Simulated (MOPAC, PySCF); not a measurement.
C5H8Si, SMILES `C[SiH]1C=CC=C1`, neutral singlet in the gas phase. 

Z-matrix (Å, degrees):
```
Si
H 1 1.4914
C 1 1.8667 2 112.12
C 3 1.3419 1 106.91 2 114.97
H 3 1.0826 4 122.10 1 179.81
H 4 1.0874 3 123.63 5 -0.09
C 4 1.4776 6 119.45 3 -179.95
C 7 1.3419 4 116.93 6 179.95
H 8 1.0826 7 122.11 4 -179.86
H 7 1.0874 8 123.62 9 0.09
C 1 1.8698 2 109.50 8 128.88
H 11 1.0917 1 110.45 2 179.98
H 11 1.0925 12 108.44 1 -121.48
H 11 1.0925 12 108.44 13 -117.05
```
Charge 0, spin multiplicity 1.

All levels are single points at this geometry (PBE0-D3(BJ)/def2-TZVP); Pople sets use spherical d functions. Orbital energies aren't observables, and empty levels follow the basis.

AM1 in MOPAC gives gap (eV) = 9.55.

Task: Estimate the gap (eV) from each of these levels: PBE0-D3(BJ)/def2-TZVP in PySCF; ωB97X-D3(BJ)/def2-TZVP in PySCF; B3LYP/3-21G in PySCF; B3LYP/6-311+G** in PySCF; B3LYP/6-31G* in PySCF; B3LYP/LANL2DZ in PySCF; M06-2X/6-31G* in PySCF; PBE/6-31G* in PySCF; HF/3-21G in PySCF; HF/6-31G* in PySCF; HF/STO-3G in PySCF; PM6 in MOPAC.

Result: 
| level | gap (eV) |
|---|---|
| PBE0-D3(BJ)/def2-TZVP in PySCF | 5.26 |
| ωB97X-D3(BJ)/def2-TZVP in PySCF | 9.67 |
| B3LYP/3-21G in PySCF | 5.07 |
| B3LYP/6-311+G** in PySCF | 4.83 |
| B3LYP/6-31G* in PySCF | 4.93 |
| B3LYP/LANL2DZ in PySCF | 5.01 |
| M06-2X/6-31G* in PySCF | 7.37 |
| PBE/6-31G* in PySCF | 3.39 |
| HF/3-21G in PySCF | 11.27 |
| HF/6-31G* in PySCF | 11.17 |
| HF/STO-3G in PySCF | 13.32 |
| PM6 in MOPAC | 9.23 |
